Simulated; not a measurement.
Pu11+, 83 electrons, occupied as [Hg] 5f1 6p2. Method: scalar-relativistic Kohn-Sham, LB94 model potential, spin-polarised, spherical densities, finite nucleus; open shells are filled with parallel spins first (spin-orbit coupling, left out, can overturn this in heavy ions); Fermi nuclear charge, rms radius 5.8948 fm; computed with a radial shooting solver on a logarithmic mesh with Libxc functionals.

Unscreened Slater integrals over Kohn-Sham orbitals (eV). They are taken over the spin-up orbitals.

| integral | value |
|---|---|
| F0(5f,5f) | 23.783 |
| F2(5f,5f) | 12.368 |
| F4(5f,5f) | 8.2816 |
| F6(5f,5f) | 6.1583 |
| F0(5f,6p) | 19.181 |
| F2(5f,6p) | 8.7095 |
| G2(5f,6p) | 4.8534 |
| G4(5f,6p) | 3.8524 |
| F0(5f,6s) | 20.999 |
| G3(5f,6s) | 6.1780 |
| F0(5f,5d) | 26.285 |
| F2(5f,5d) | 13.251 |
| F4(5f,5d) | 8.7821 |
| G1(5f,5d) | 16.167 |
| G3(5f,5d) | 10.138 |
| G5(5f,5d) | 7.2946 |
| F0(6p,6p) | 17.033 |
| F2(6p,6p) | 9.3959 |
| F0(6p,6s) | 18.046 |
| G1(6p,6s) | 11.560 |
| F0(6p,5d) | 20.235 |
| F2(6p,5d) | 7.5939 |
| G1(6p,5d) | 2.2725 |
| G3(6p,5d) | 2.2562 |
| F0(6s,6s) | 19.400 |
| F0(6s,5d) | 22.435 |
| G2(6s,5d) | 4.0203 |
| F0(5d,5d) | 29.976 |
| F2(5d,5d) | 15.956 |
| F4(5d,5d) | 10.925 |

Derived for the open shells (J is the average intra-shell exchange parameter used in DFT+U). 5f: F4/F2 = 0.670, F6/F2 = 0.498, J = (286 F2 + 195 F4 + 250 F6)/6435 = 1.040 eV. 6p: J = F2/5 = 1.879 eV.

Cost: the run behind this took 0.64 s of wall time on one thread (processor not recorded).
